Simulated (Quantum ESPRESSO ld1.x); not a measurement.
The numbers below are computed, except where a source is named.
All-electron atom: Md LXXXIII in [Ar] 3d1 (the NIST ground configuration). Code: ld1.x of Quantum ESPRESSO 7.5. Model: Dirac Kohn-Sham, relativistic LDA (MacDonald-Vosko exchange, VWN5 correlation), spin-unpolarised, spherical densities, point nucleus; open shells fill j = l - 1/2 first.

Radial electron density D(r) = 4 pi r^2 rho(r):

r (bohr)   D(r) (e/bohr)
0.0006167          21.91
0.0006843          24.87
0.0007654          28.46
0.0008493          32.20
0.0009424          36.36
0.001054           41.36
0.00117            46.49
0.001308           52.58
0.001452           58.78
0.001624           66.03
0.001802           73.30
0.001999           81.04
0.002236           89.86
0.002481           98.41
0.002775           107.9
0.003079           116.8
0.003417           125.6
0.003821           134.7
0.00424            142.6
0.004743           150.1
0.005263           156.0
0.005839           160.4
0.006531           163.4
0.007247           164.4
0.008106           163.5
0.008995           160.9
0.01006            156.6
0.01116            151.8
0.01239            147.0
0.01385            142.6
0.01537            140.3
0.0172             140.5
0.01908            143.8
0.02117            150.0
0.02368            159.3
0.02628            168.8
0.02939            178.0
0.03261            183.1
0.03648            182.6
0.04047            175.3
0.04491            161.5
0.05023            141.1
0.05574            120.4
0.06234            100.5
0.06917            87.69
0.07676            82.12
0.08585            83.31
0.09526            87.87
0.1066             91.47
0.1182             89.59
0.1312             80.92
0.1467             65.11
0.1628             47.60
0.1821             29.79
0.2021             16.89
0.226              7.853
0.2508             3.295
0.2783             1.172
0.3113            0.3141
0.3454           0.07511
0.3863           0.01256
0.4286          0.001850

D(r) has 3 maxima, at r = 0.00731, 0.0342, 0.109 bohr, and minima at 0.0161, 0.0793 bohr, inside which lie 2.15, 10.72 electrons.

Time and hardware: the run behind this took 0.65 s of wall time on one thread of Intel Xeon at 2.6 GHz. The host was shared, so the time is rough.
